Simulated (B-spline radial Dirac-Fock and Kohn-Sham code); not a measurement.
# How the levels of fermium move as electrons are removed

Calculated with a radial B-spline solver, using Dirac-Fock (average of configuration) total-energy differences with a finite nucleus, the Breit interaction including its frequency dependence, and self-energy and vacuum-polarisation corrections. Each ion is free and in its tabulated ground configuration. No correlation.

Reference: Fm⁴³⁺, [Kr] 4d10 4f11, with L1 (2s) 29298.9 eV, M3 (3p3/2) 7079.8 eV, N1 (4s) 3527.0 eV, N2 (4p1/2) 3329.6 eV, N5 (4d5/2) 2547.8 eV, Kα1 (K-L3) 121078.8 eV, Kβ1 (K-M3) 136579.2 eV, Lα1 (L3-M5) 16413.2 eV. Shifts from it, in eV (a dash: the subshell is empty, belongs to an open shell averaged over j, or its hole state is left out as unreliable):

```tsv
ion	configuration	L1 (2s)	M3 (3p3/2)	N1 (4s)	N2 (4p1/2)	N5 (4d5/2)	Kα1	Kβ1	Lα1
Fm⁴⁴⁺	[Kr] 4d10 4f10	+92.1	+91.0	+77.9	+78.0	+73.5	-1.91	-0.68	+0.76
Fm⁴⁵⁺	[Kr] 4d10 4f9	+185.7	+183.2	+156.7	+156.9	+147.9	-3.87	-1.24	+1.64
Fm⁴⁶⁺	[Kr] 4d10 4f8	+280.8	+276.8	+236.4	+236.6	+223.1	-5.87	-1.67	+2.65
Fm⁴⁷⁺	[Kr] 4d10 4f7	+377.3	+371.6	+316.8	+317.2	+299.2	-7.92	-1.97	+3.80
Fm⁴⁸⁺	[Kr] 4d10 4f6	+475.3	+467.8	+398.1	+398.6	+376.1	-10.02	-2.13	+5.09
```

Over this range L1 (2s) moves by +475.3 eV and Kα1 by -10.0 eV: a line is a difference of two levels that shift in the same direction.
